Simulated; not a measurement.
Input (B3LYP-D3(BJ)/def2-TZVP):

Input:
```yaml
crystal:
  periodic: [false, false, false]
  atoms:
    - {symbol: Ba, position_ang: [-0.02507490, 0.01250910, 0.01654695]}
    - {symbol: Cl, position_ang: [1.84488393, 0.42452587, -1.75229497]}
    - {symbol: Cl, position_ang: [-1.88244893, -0.50010500, 1.75069802]}
basis:
  gaussian:
    orbitals: def2-TZVP
hamiltonian:
  xc: b3lyp
  dispersion: d3bj
total_charge: -1
magnetization: {spin_polarized: true, initial_magnetization: 1}
relax: {f_tol: 0.002, max_steps: 150}
```

Output:

```
Functional definition: B3LYP
integrals: 0.04 GiB planned
813 factors; their error is unknown
mean field: 0.51 GiB planned
mean field evaluation 1: about -25745.9052 eV, gradient 6.2e0 eV
mean field evaluation 2: about -25745.9528 eV, gradient 5.2e0 eV
mean field evaluation 4: about -25746.0972 eV, gradient 3.2e-1 eV
mean field evaluation 8: about -25746.1612 eV, gradient 2.3e-3 eV
mean field evaluation 16: about -25746.1612 eV, gradient 8.7e-5 eV
mean field evaluation 32: about -25746.0206 eV, gradient 4.1e0 eV
mean field evaluation 64: about -25745.5108 eV, gradient 2.6e0 eV
mean field -25746.16121607 eV, -946.1539733155 hartree, gradient 1.0e-5 eV, S^2 0.750164; 8 other end points of the search recorded, 0 dependent functions left out
the calculation of the forces begins
reference -25746.16142219 eV, -946.1539808904 hartree; 23, 22 occupied and 91, 92 virtual orbitals, 813 factors
relax step   1: F+E_penalty+E_count = -25746.29113664 eV  Δ(F+E_penalty+E_count) = +0.000e0 eV  max|allowed force component| = 1.886e0 eV/Å  Δτ_max = 0.0000 Å  (210 SCF iters, accepted)
these checks for a lower state are left out or cut short: starts, cluster_reference, orbital_swaps, neighbouring_geometries, increment
integrals: 0.04 GiB planned
813 factors; their error is unknown
mean field: 0.51 GiB planned
mean field -25746.72239527 eV, -946.1745962710 hartree, gradient 1.5e-5 eV, S^2 0.750176; 0 other end points of the search recorded, 0 dependent functions left out
the calculation of the forces begins
reference -25746.72261476 eV, -946.1746043370 hartree; 23, 22 occupied and 91, 92 virtual orbitals, 813 factors
relax step   2: F+E_penalty+E_count = -25746.84946049 eV  Δ(F+E_penalty+E_count) = -5.583e-1 eV  max|allowed force component| = 4.086e-1 eV/Å  Δτ_max = 0.1951 Å  (38 SCF iters, accepted)
these checks for a lower state are left out or cut short: starts, cluster_reference, orbital_swaps, neighbouring_geometries, increment
integrals: 0.04 GiB planned
813 factors; their error is unknown
mean field: 0.50 GiB planned
mean field evaluation 96: about -25746.7645 eV, gradient 1.4e-5 eV
mean field -25746.76447409 eV, -946.1761426390 hartree, gradient 1.7e-5 eV, S^2 0.750178; 0 other end points of the search recorded, 0 dependent functions left out
the calculation of the forces begins
reference -25746.76469802 eV, -946.1761508685 hartree; 23, 22 occupied and 91, 92 virtual orbitals, 813 factors
relax step   3: F+E_penalty+E_count = -25746.89081620 eV  Δ(F+E_penalty+E_count) = -4.136e-2 eV  max|allowed force component| = 1.455e-1 eV/Å  Δτ_max = 0.0545 Å  (36 SCF iters, accepted)
these checks for a lower state are left out or cut short: starts, cluster_reference, orbital_swaps, neighbouring_geometries, increment
integrals: 0.04 GiB planned
813 factors; their error is unknown
mean field: 0.50 GiB planned
mean field -25746.77620688 eV, -946.1765738110 hartree, gradient 1.4e-5 eV, S^2 0.750173; 0 other end points of the search recorded, 0 dependent functions left out
the calculation of the forces begins
reference -25746.77643268 eV, -946.1765821090 hartree; 23, 22 occupied and 91, 92 virtual orbitals, 813 factors
relax step   4: F+E_penalty+E_count = -25746.90231678 eV  Δ(F+E_penalty+E_count) = -1.150e-2 eV  max|allowed force component| = 7.508e-2 eV/Å  Δτ_max = 0.0783 Å  (37 SCF iters, accepted)
these checks for a lower state are left out or cut short: starts, cluster_reference, orbital_swaps, neighbouring_geometries, increment
integrals: 0.04 GiB planned
813 factors; their error is unknown
mean field: 0.50 GiB planned
mean field -25746.80140647 eV, -946.1774998789 hartree, gradient 1.6e-5 eV, S^2 0.750149; 0 other end points of the search recorded, 0 dependent functions left out
the calculation of the forces begins
reference -25746.80163802 eV, -946.1775083884 hartree; 23, 22 occupied and 91, 92 virtual orbitals, 813 factors
relax step   5: F+E_penalty+E_count = -25746.92718626 eV  Δ(F+E_penalty+E_count) = -2.487e-2 eV  max|allowed force component| = 1.295e-1 eV/Å  Δτ_max = 0.2000 Å  (40 SCF iters, accepted)
these checks for a lower state are left out or cut short: starts, cluster_reference, orbital_swaps, neighbouring_geometries, increment
integrals: 0.04 GiB planned
813 factors; their error is unknown
mean field: 0.50 GiB planned
mean field -25746.84206426 eV, -946.1789940250 hartree, gradient 1.0e-5 eV, S^2 0.750120; 0 other end points of the search recorded, 0 dependent functions left out
the calculation of the forces begins
reference -25746.84230143 eV, -946.1790027411 hartree; 23, 22 occupied and 91, 92 virtual orbitals, 813 factors
relax step   6: F+E_penalty+E_count = -25746.96830787 eV  Δ(F+E_penalty+E_count) = -4.112e-2 eV  max|allowed force component| = 1.606e-1 eV/Å  Δτ_max = 0.2000 Å  (40 SCF iters, accepted)
these checks for a lower state are left out or cut short: starts, cluster_reference, orbital_swaps, neighbouring_geometries, increment
integrals: 0.04 GiB planned
813 factors; their error is unknown
mean field: 0.51 GiB planned
mean field evaluation 128: about -25746.8260 eV, gradient 9.9e-3 eV
mean field -25746.88834718 eV, -946.1806948910 hartree, gradient 2.0e-5 eV, S^2 0.750098; 0 other end points of the search recorded, 0 dependent functions left out
the calculation of the forces begins
reference -25746.88858682 eV, -946.1807036979 hartree; 23, 22 occupied and 91, 92 virtual orbitals, 813 factors
relax step   7: F+E_penalty+E_count = -25747.01585185 eV  Δ(F+E_penalty+E_count) = -4.754e-2 eV  max|allowed force component| = 1.179e-1 eV/Å  Δτ_max = 0.2000 Å  (39 SCF iters, accepted)
these checks for a lower state are left out or cut short: starts, cluster_reference, orbital_swaps, neighbouring_geometries, increment
integrals: 0.04 GiB planned
813 factors; their error is unknown
mean field: 0.51 GiB planned
mean field -25746.90335065 eV, -946.1812462585 hartree, gradient 1.5e-5 eV, S^2 0.750089; 0 other end points of the search recorded, 0 dependent functions left out
the calculation of the forces begins
reference -25746.90359404 eV, -946.1812552028 hartree; 23, 22 occupied and 91, 92 virtual orbitals, 813 factors
relax step   8: F+E_penalty+E_count = -25747.03284514 eV  Δ(F+E_penalty+E_count) = -1.699e-2 eV  max|allowed force component| = 1.739e-1 eV/Å  Δτ_max = 0.1975 Å  (38 SCF iters, accepted)
these checks for a lower state are left out or cut short: starts, cluster_reference, orbital_swaps, neighbouring_geometries, increment
integrals: 0.04 GiB planned
813 factors; their error is unknown
mean field: 0.51 GiB planned
mean field -25746.90817226 eV, -946.1814234495 hartree, gradient 1.2e-5 eV, S^2 0.750088; 0 other end points of the search recorded, 0 dependent functions left out
the calculation of the forces begins
reference -25746.90841480 eV, -946.1814323627 hartree; 23, 22 occupied and 91, 92 virtual orbitals, 813 factors
relax step   9: F+E_penalty+E_count = -25747.03809142 eV  Δ(F+E_penalty+E_count) = -5.246e-3 eV  max|allowed force component| = 1.608e-2 eV/Å  Δτ_max = 0.0298 Å  (34 SCF iters, accepted)
these checks for a lower state are left out or cut short: starts, cluster_reference, orbital_swaps, neighbouring_geometries, increment
integrals: 0.04 GiB planned
813 factors; their error is unknown
mean field: 0.51 GiB planned
mean field -25746.90824255 eV, -946.1814260325 hartree, gradient 1.9e-5 eV, S^2 0.750088; 0 other end points of the search recorded, 0 dependent functions left out
the calculation of the forces begins
reference -25746.90848516 eV, -946.1814349481 hartree; 23, 22 occupied and 91, 92 virtual orbitals, 813 factors
relax step  10: F+E_penalty+E_count = -25747.03813347 eV  Δ(F+E_penalty+E_count) = -4.205e-5 eV  max|allowed force component| = 7.950e-4 eV/Å  Δτ_max = 0.0026 Å  (36 SCF iters, accepted)
integrals: 0.04 GiB planned
813 factors; their error is unknown
mean field: 0.51 GiB planned
mean field evaluation 160: about -25746.8451 eV, gradient 5.7e-2 eV
mean field evaluation 192: about -25746.0753 eV, gradient 4.0e0 eV
mean field -25746.90824255 eV, -946.1814260325 hartree, gradient 1.8e-5 eV, S^2 0.750088; 6 other end points of the search recorded, 0 dependent functions left out
the calculation of the forces begins
reference -25746.90848516 eV, -946.1814349481 hartree; 23, 22 occupied and 91, 92 virtual orbitals, 813 factors
Total energy: -25747.03837608 eV, -946.1862083514 hartree
Atom 0 at    -0.039595     0.866207     0.219173 Å, force     0.000062     0.000795     0.000113 eV/Å
Atom 1 at     1.772734    -0.022203    -1.779017 Å, force     0.000246    -0.000299    -0.000311 eV/Å
Atom 2 at    -1.795779    -0.907074     1.574794 Å, force    -0.000309    -0.000496     0.000198 eV/Å
Dipole moment:    -0.001697     0.079667     0.019249 e Å
```
